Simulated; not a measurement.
Reactions of `P[SiH2][SeH]`.

Calculated with an electronic-structure code (gas phase, PBE0-D4/def2-TZVP geometries, no zero-point term in ΔE). CCSD(T)/CBS adds triple-zeta CCSD(T) − MP2 to the extrapolated MP2 energy (def2 sets, frozen cores). This one scheme is used for every species, atoms too. Open shells (•) are unrestricted, without spin–orbit coupling. Spin–orbit coupling would lower the free atoms: a little for Si; clearly for Se. For Ga, Se outer-core shells are correlated without core-valence functions, so the limit isn't a true one: a few kJ/mol of doubt a bond, and 10 to 20 or more in all where bonds break to atoms. Scalar relativity is left out up to krypton. One conformer a species, not always the lowest.

Question: Order these by ΔE at CCSD(T)/CBS, lowest first. (Estimate.)
A. `P[SiH2][SeH]` + `CCO` → `CCO[SiH2]P` + H₂Se
B. `P[SiH2][SeH]` + `P[SeH]` → `P[Se][SiH2][SeH]` + PH₃
C. `P[SiH2][SeH]` + H₂O → `O[SiH2][SeH]` + PH₃
D. `P[SiH2][SeH]` + `[PH2][GaH2]` → `P[PH][GaH2]` + `[SiH3][SeH]`
E. `P[SiH2][SeH]` + `C1N[SiH2]1` → `PN1C[SiH2]1` + `[SiH3][SeH]`
F. `P[SiH2][SeH]` → 5 H• + P• + Se• + Si•
G. `P[SiH2][SeH]` + `BN=C` → `C=NB[SeH]` + `[SiH3]P`

Answer: C (-16.4 kcal/mol), B (-11.1 kcal/mol), A (-6.2 kcal/mol), G (+1.8 kcal/mol), D (+4.5 kcal/mol), E (+7.1 kcal/mol), F (+524.8 kcal/mol).

Largest T1 diagnostic: 0.016, for `BN=C`.

Wall times of runs on species here (3 to 14 atoms): PBE0-D4/def2-TZVP relaxation (17 runs), 0.8 s to 3.4 min each; PBE0-D4/def2-TZVP vibrational analysis (16 runs), 0.8 s to 7.7 min each. They ran on 2 to 4 threads of various AMD EPYC, Arm Neoverse and Intel Xeon processors (where recorded). Some hosts were shared, and the program was a development build.
